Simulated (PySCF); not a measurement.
Someone meant to run CCSD/STO-3G (PySCF) on C$_{3}$H$_{9}$SSi, charge -1, singlet, at a GFN2-xTB geometry (a state made from the parent by changing its charge) (in this run its highest filled SCF level lies above zero, so its values depend strongly on the basis, on diffuse functions most of all).

The PySCF input:
```python
from pyscf import gto, scf, cc

mol = gto.Mole()
mol.atom = '''
C    -0.66527905    1.39158027   -1.26798844
Si   -0.03507884   -0.04241848   -0.15351759
C     1.43819436   -0.76993238   -1.15138511
C    -1.40188933   -1.38222373   -0.33324230
S     0.40325756    0.48763215    1.76479966
H    -0.88868398    1.07031541   -2.28394357
H    -1.56974025    1.82811284   -0.85120668
H     0.07778923    2.18330239   -1.32581044
H     1.82554760   -1.66085812   -0.66299329
H     1.16582809   -1.04088496   -2.17005435
H     2.25285442   -0.05177741   -1.20523852
H    -1.46376711   -1.45923392   -0.64455610
H    -2.33142107   -1.04009766    0.11535357
H    -1.11119842   -2.29398882    0.18299504
'''
mol.basis = 'sto-3g'
mol.charge = -1
mol.spin = 0
mol.verbose = 3
mol.build()

mf = scf.RHF(mol)
mf.kernel()

mycc = cc.CCSD(mf)
mycc.kernel()
print('E(CCSD) = %.10f' % mycc.e_tot)
mf.analyze()
```

What the program printed (banner, timings and long lists left out):

```
converged SCF energy = -793.128422332791
E(CCSD) = -793.3855880513763  E_corr = -0.2571657185855748
E(CCSD) = -793.3855880514
**** MO energy ****
MO #1   energy= -90.17182522117    occ= 2
MO #2   energy= -67.7684884986464  occ= 2
MO #3   energy= -11.295993955198   occ= 2
MO #4   energy= -10.7933053817463  occ= 2
MO #5   energy= -10.7932518823663  occ= 2
MO #6   energy= -8.12373698326582  occ= 2
MO #7   energy= -5.75593321764088  occ= 2
MO #8   energy= -5.75148751492176  occ= 2
MO #9   energy= -5.75144364105032  occ= 2
MO #10  energy= -5.74505737766023  occ= 2
MO #11  energy= -3.77068167140516  occ= 2
MO #12  energy= -3.76953294875182  occ= 2
MO #13  energy= -3.76891419026637  occ= 2
MO #14  energy= -0.79649199648488  occ= 2
MO #15  energy= -0.723605235627861 occ= 2
MO #16  energy= -0.699525296597368 occ= 2
MO #17  energy= -0.516120318866164 occ= 2
MO #18  energy= -0.414406245968318 occ= 2
MO #19  energy= -0.368948564897326 occ= 2
MO #20  energy= -0.368358909230953 occ= 2
MO #21  energy= -0.345778477928933 occ= 2
MO #22  energy= -0.336203496881756 occ= 2
MO #23  energy= -0.32841176280308  occ= 2
MO #24  energy= -0.325165909433023 occ= 2
MO #25  energy= -0.205940692698899 occ= 2
MO #26  energy= -0.179252447849622 occ= 2
MO #27  energy= -0.0339299747157531 occ= 2
MO #28  energy= 0.0884148130024209 occ= 2
MO #29  energy= 0.0900908137377349 occ= 2
MO #30  energy= 0.686775527814377  occ= 0
MO #31  energy= 0.713727557694336  occ= 0
MO #32  energy= 0.718753295052853  occ= 0
MO #33  energy= 0.78509595980587   occ= 0
MO #34  energy= 0.845866840480116  occ= 0
MO #35  energy= 0.882118834267379  occ= 0
MO #36  energy= 0.904490126120667  occ= 0
MO #37  energy= 0.921634571982841  occ= 0
 ** Mulliken atomic charges  **
charge of    0C =     -0.28652
charge of    1Si =      0.68088
charge of    2C =     -0.28652
charge of    3C =     -0.74761
charge of    4S =     -0.68202
charge of    5H =     -0.00348
charge of    6H =      0.00136
charge of    7H =      0.00096
charge of    8H =      0.00136
charge of    9H =     -0.00348
charge of   10H =      0.00096
charge of   11H =      0.12210
charge of   12H =      0.10100
charge of   13H =      0.10100

WARN: System has nonzero charge -1; the dipole moment is origin-dependent.
Location of origin: [0. 0. 0.]

Dipole moment(X, Y, Z, Debye): -0.52957, -0.69176, -3.27008
```

Q: Why isn't this the intended calculation, and what should change?

A: Atom 12, a hydrogen, was placed far too close to atom 4, a carbon (counting from 1; they are 11H and 3C in the printed charges). The run ends without an error, but with the wrong result: -793.38559 Eh against -796.42050 Eh for the correct input (3.03 Eh). Signs: nuclear repulsion 296.35 Eh in place of 288.13 Eh. Mend: move it back to a bonding distance.
```diff
 mol.atom = '''
-C    -0.66527905    1.39158027   -1.26798844
-Si   -0.03507884   -0.04241848   -0.15351759
-C     1.43819436   -0.76993238   -1.15138511
-C    -1.40188933   -1.38222373   -0.33324230
-S     0.40325756    0.48763215    1.76479966
-H    -0.88868398    1.07031541   -2.28394357
-H    -1.56974025    1.82811284   -0.85120668
-H     0.07778923    2.18330239   -1.32581044
-H     1.82554760   -1.66085812   -0.66299329
-H     1.16582809   -1.04088496   -2.17005435
-H     2.25285442   -0.05177741   -1.20523852
-H    -1.46376711   -1.45923392   -0.64455610
-H    -2.33142107   -1.04009766    0.11535357
-H    -1.11119842   -2.29398882    0.18299504
+    C    -0.665279    1.391580   -1.267988
+    Si   -0.035079   -0.042418   -0.153518
+    C     1.438194   -0.769932   -1.151385
+    C    -1.401889   -1.382224   -0.333242
+    S     0.403258    0.487632    1.764800
+    H    -0.888684    1.070315   -2.283944
+    H    -1.569740    1.828113   -0.851207
+    H     0.077789    2.183302   -1.325810
+    H     1.825548   -1.660858   -0.662993
+    H     1.165828   -1.040885   -2.170054
+    H     2.252854   -0.051777   -1.205239
+    H    -1.608149   -1.638924   -1.370955
+    H    -2.331421   -1.040098    0.115354
+    H    -1.111198   -2.293989    0.182995
 '''
```
